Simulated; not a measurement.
Computed with an electronic-structure code on PBE0-D4/def2-TZVP structures; ΔE is electronic, products minus reactants. CCSD(T)/CBS adds triple-zeta CCSD(T) − MP2 to the extrapolated MP2 energy (def2 sets, frozen cores). This one scheme is used for every species. Functionals use def2-TZVPP. B3LYP here is the variant with VWN-RPA as its local correlation; programs differ in this. Each species was taken in one conformer, which may not be the lowest.

Consider the ligand exchange at a B–O bond: `COB(N)O[SiH3]` + H₂S → `COB(N)S` + `O[SiH3]`.

`COB(N)O[SiH3]`:

Cartesian coordinates in Å:
```
C 0.336 0.859 -2.185
O 0.148 -0.441 -1.674
B -0.035 -0.638 -0.334
N -0.211 -1.959 0.123
O -0.043 0.447 0.515
Si -0.165 0.703 2.125
H 0.443 0.775 -3.267
H 1.237 1.325 -1.775
H -0.517 1.505 -1.962
H -0.210 -2.736 -0.513
H -0.371 -2.201 1.083
H -0.537 -0.551 2.841
H 1.136 1.186 2.652
H -1.211 1.727 2.370
```

H₂S:

Cartesian coordinates in Å:
```
S -0.140 -0.603 0.028
H 0.065 0.348 0.952
H 0.075 0.255 -0.980
```

`COB(N)S`:

Z-matrix (Å, degrees):
```
C
O 1 1.403
H 1 1.095 2 111.6
H 1 1.095 2 111.6 3 122.3
H 1 1.090 2 107.7 3 -118.8
B 2 1.365 1 124.4 3 -61.4
S 6 1.841 2 125.1 1 0.1
N 6 1.403 2 117.5 1 -179.9
H 7 1.339 6 97.6 2 0.3
H 8 1.005 6 121.2 2 0.1
H 8 1.002 6 123.9 2 -179.9
```

`O[SiH3]`:

Z-matrix (Å, degrees):
```
Si
O 1 1.648
H 1 1.489 2 111.7
H 1 1.489 2 111.7 3 120.9
H 1 1.481 2 105.9 3 -119.6
H 2 0.957 1 117.9 3 -60.5
```

Problem. Is it downhill or uphill in electronic energy at CCSD(T)/CBS, and by how much? (An estimate is asked.)

Solution. Computed: Uphill: ΔE = +64.5 kJ/mol.

Problem. What do these levels give: PBE-D4, r2SCAN-D4, PBE0-D4, ωB97M-V, r2SCAN, PBE0, B3LYP, MP2/def2-TZVPP, HF/def2-QZVPP, SCS-MP2/def2-QZVPP, HF/CBS(def2), MP2/CBS(def2)? (An estimate is asked.)

Solution. The program gave: PBE-D4 52.6, r2SCAN-D4 61.6, PBE0-D4 58.5, ωB97M-V 66.0, r2SCAN 60.8, PBE0 57.5, B3LYP 67.3, MP2/def2-TZVPP 60.6, HF/def2-QZVPP 86.7, SCS-MP2/def2-QZVPP 64.9, HF/CBS(def2) 86.8, MP2/CBS(def2) 58.1 kJ/mol.

Largest T1 diagnostic among the species: 0.012.

From PBE to PBE0 (25 % exact exchange), in def2-TZVPP and without D4, ΔE moves by +5.8 kJ/mol. In def2-TZVPP, CCSD(T) changes the Hartree–Fock value by −18.2 kJ/mol (the triples alone add −3.9 kJ/mol) and MP2 changes it by −24.6 kJ/mol.

Wall times of runs on species here (3 to 14 atoms): PBE-D4/def2-TZVPP single point (4 runs), 0.2 to 5.5 s each on 2 to 4 threads, plus one NVIDIA H100 GPU for one of the runs; B97M-V/def2-TZVPP single point (3 runs), 0.55 to 9.5 s each on 2 to 4 threads; CCSD(T)/def2-QZVPP single point, 8 s on 2 threads; PBE0-D4/def2-TZVP relaxation (4 runs), 0.6 to 58 s each on 2 to 4 threads, plus one NVIDIA H100 GPU for one of the runs. They ran on AMD EPYC 7R13 or Arm Neoverse V1 (where recorded). Some hosts and some GPUs were shared, so the times are rough. The program was a development build.
